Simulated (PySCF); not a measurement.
CH4Al, SMILES [CH3][AlH+], charge +1. Heavy atoms are numbered as in [AlH+:1][CH3:2]. Hydrogens are named by the atom that carries them.

Geometry: PBE0-D3(BJ)/def2-TZVP. The multiplicity is an assumed one; other spin states were not compared. The isomer is the one that the SMILES or the coordinates give; other isomers of the formula were not compared.

Level of theory: PBE/def2-TZVPD (PySCF).

Mulliken values depend strongly on the basis, most of all with diffuse functions as here. ESP charges are fitted to the potential on shells at 1.4 to 2.0 van der Waals radii. Atomic charges (e), one atom of each kind:

| atom | ESP fit | Mulliken | meta-Löwdin | IAO |
|---|---|---|---|---|
| Al1 (AlH) | 1.12 | 0.58 | (withheld) | 1.22 |
| C2 (CH3) | -0.68 | -0.51 | (withheld) | -0.80 |
| H on C2 | 0.22 | 0.26 | (withheld) | 0.22 |
| H on Al1 | -0.11 | 0.15 | (withheld) | -0.08 |

Some entries are withheld; supply them. (Estimate from the structure and the level; the computed values follow.)


- Al1 (AlH), meta-Löwdin: 1.04
- C2 (CH3), meta-Löwdin: -0.62
- H on C2, meta-Löwdin: 0.19
- H on Al1, meta-Löwdin: -0.01
